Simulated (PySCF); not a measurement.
Molecule: `InChI=1S/C2H10BN/c1-4(2)3/h4H,1-3H3`.

Bonds (- single, = double, # triple, : aromatic): B1-N2 1.630 Å, N2-C3 1.467 Å, N2-C4 1.467 Å. B1 carries H5, H6, H7; N2 carries H8; C3 carries H9, H10, H11; C4 carries H12, H13, H14. Formal charges: B1 -1, N2 +1.

Spin–spin couplings on one PBE0-D3(BJ)/def2-SVP geometry, PySCF 2.14.0 with density-fitted response routines, gas phase, non-relativistic, equivalent pairs averaged (spin–dipole term only in couplings to heteroatoms); isotopes ¹³C, ¹H, ¹¹B, ¹⁵N; functional B3LYP.

Q: How do the couplings (Hz) change with the basis set? Times are CPU seconds on shared hosts with different chips, so compare them loosely. Far from the basis limit: 6-31G*, pcJ-0, def2-TZVP, cc-pVTZ.

A: 
```tsv
basis set	functions	¹J(C3,H9)	¹J(B1,H5)	¹J(N2,H8)	¹J(N2,C3)	¹J(B1,N2)	²J(H9,H10)	²J(H5,H6)	core-s
6-31G*	76	152.3	122.1	-73.0	-11.4	-7.9	-14.3	-9.5	12
pcJ-0	82	124.3	98.8	-56.8	-2.3	-2.4	-12.3	-9.5	5.5
def2-TZVP	184	137.2	104.5	-67.2	-5.0	-3.4	-10.8	-7.3	17
pcJ-1	208	145.5	110.3	-72.2	-6.6	-3.9	-12.7	-9.1	13
cc-pVTZ	260	129.3	103.4	-57.7	-3.2	-2.1	-10.2	-7.5	29
```

The Fermi-contact term samples the wavefunction at the nucleus, which is why sets with added tight s functions (names with J) are made for couplings.

Hardware used for the timed runs behind this: one thread of Arm Neoverse N1 or Arm Neoverse V2 (where recorded). Some machines were shared with other jobs.
